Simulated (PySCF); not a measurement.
Constitutional and geometric isomers with formula C3H5N. All species are isolated molecules in the gas phase. One relaxed conformer stands for each flexible species; it need not be the lowest. Strings in code marks are SMILES.

Method: B3LYP-D3(BJ)/def2-TZVP (PySCF). All candidates: neutral, multiplicity 1. B3LYP has the VWN-RPA correlation part, as in Gaussian. 

HOMO: -6.88 eV
HOMO–LUMO gap: 7.14 eV

Task: Name which member has these values.
A. `C#CCN`
B. `CC#CN`
C. `C#CNC`
D. `C=C=CN`

Result: A, `C#CCN`. The others give `C=C=CN`: -5.83 eV, 5.67 eV; `CC#CN`: -5.84 eV, 6.41 eV; `C#CNC`: -6.01 eV, 6.52 eV
